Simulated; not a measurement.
Cf4+, 94 electrons, occupied as [Rn] 5f8.

Calculated with a radial shooting solver on a logarithmic mesh with Libxc functionals: scalar-relativistic Kohn-Sham, revPBE, spin-polarised, spherical densities, finite nucleus; open shells are filled with parallel spins first (spin-orbit coupling, left out, can overturn this in heavy ions); Fermi nuclear charge, rms radius 5.84 fm (estimated from 0.836 A^(1/3) + 0.57 fm).

Energy parts (eV):
| part | energy |
|---|---|
| total | -895544.42 |
| kinetic | 1082562.51 |
| electron-nucleus | -2289688.23 |
| Hartree | 325977.76 |
| exchange-correlation | -14396.45 |

Orbitals (lengths in bohr, moments of r in powers of bohr; r(90%) holds 90 % of the orbital's charge):
orbital  occ.  eigenvalue (eV)  r(90%)
1s down     1        -135535.7  0.0231
1s up       1        -135535.6  0.0231
2s up       1        -26015.65  0.0815
2s down     1        -26015.62  0.0815
2p up       3        -21114.75  0.0809
2p down     3        -21114.72  0.0809
3s up       1        -6735.536   0.198
3s down     1        -6734.682   0.198
3p up       3        -5394.606   0.210
3p down     3        -5393.699   0.210
3d up       5        -4340.565   0.198
3d down     5        -4339.853   0.198
4s up       1        -1812.525   0.413
4s down     1        -1811.993   0.413
4p up       3        -1375.440   0.453
4p down     3        -1375.007   0.453
4d up       5        -974.1404   0.479
4d down     5        -973.6526   0.479
4f up       7        -563.3414   0.485
4f down     7        -562.5375   0.485
5s up       1        -450.0630   0.831
5s down     1        -447.4626   0.828
5p up       3        -311.1083   0.946
5p down     3        -307.7601   0.944
5d up       5        -175.1536    1.12
5d down     5        -171.2238    1.11
6s up       1        -101.2844    1.79
6s down     1         -97.8599    1.81
6p up       3         -66.4500    2.20
6p down     3         -64.0214    2.23
5f up       7         -50.4918    1.67
5f down     1         -46.6256    1.72

The highest occupied level is 5f down at -46.626 eV. The electron density at the nucleus is 1.15e+07 e/bohr^3 (large components only). Summed over all electrons, <r^2> = 45.31 bohr^2, which gives a Langevin (diamagnetic) susceptibility term of -35.9 x 10^-6 cm^3/mol. For comparison, the ionisation energy in NIST's Atomic Spectra Database is 52 eV (theoretical). In exact Kohn-Sham theory the highest level is minus the ionisation energy, but local and semilocal functionals leave it too shallow, through self-interaction and a potential that decays too fast; potentials with the right tail come closer. The density falls to 0.001 e/bohr^3 at r = 3.22 bohr. Spin moment in Bohr magnetons: 6. The spin density at the nucleus is -17.30 e/bohr^3 (1s 0.07, 2s -3.69, 3s -28.45, 4s 27.29, 5s -97.04, 6s 84.51).

Run time: the calculation behind this needed 0.27 s of wall time on one thread (processor not recorded).
